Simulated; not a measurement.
Results of a calculation; reference values are marked as such.
Ru V, 40 electrons, occupied as [Ar] 3d10 4s2 4p5.5 4d4 4f0.5 (fractional occupations, a model configuration).

Level of theory: Dirac Kohn-Sham, BP86, spin-unpolarised, spherical densities, point nucleus; open shells fill j = l - 1/2 first (a radial shooting solver on a logarithmic mesh with Libxc functionals).

Energy parts (hartree):
part                        energy
total                  -4527.37117
kinetic                 4711.79995
electron-nucleus      -10869.66634
Hartree                 1763.17931
exchange-correlation    -132.68408

Orbitals (lengths in bohr, moments of r in powers of bohr; <r^-3> diverges for s and p1/2):
orbital  occ.  eigenvalue (hartree)  <r^-3>      <r^4>
1s1/2       2             -808.0843       -  5.906e-06
2s1/2       2             -117.9923       -   0.001074
2p1/2       2             -109.1906       -  0.0007075
2p3/2       4             -104.3767    2803  0.0008011
3s1/2       2             -22.51471       -    0.05300
3p1/2       2             -19.10103       -    0.05379
3p3/2       4             -18.28323   483.1    0.05952
3d3/2       4             -12.24342   72.21    0.05803
3d5/2       6             -12.08394   68.51    0.05994
4s1/2       2              -4.80847       -      1.878
4p1/2       2              -3.76556       -      2.591
4p3/2     3.5              -3.63124   79.64      2.849
4d3/2       4              -2.02823   8.152      7.266
4d5/2       0              -2.01058   7.715      7.476
4f5/2     0.5              -0.72816  0.2242      137.8
4f7/2       0              -0.72788  0.2228      138.1
5s1/2       0              -1.50140       -      52.26
5p1/2       0              -1.22481       -      83.73
5p3/2       0              -1.20041   14.56      90.08

The highest occupied level is 4f5/2 at -19.814 eV. The configuration is held as typed, so some empty levels lie below it. Summed over all electrons, <r^2> = 25.84 bohr^2, which gives a Langevin (diamagnetic) susceptibility term of -20.5 x 10^-6 cm^3/mol. The density falls to 0.001 e/bohr^3 at r = 3.42 bohr.

The calculation behind this took 0.19 s of wall time on one thread (processor not recorded).
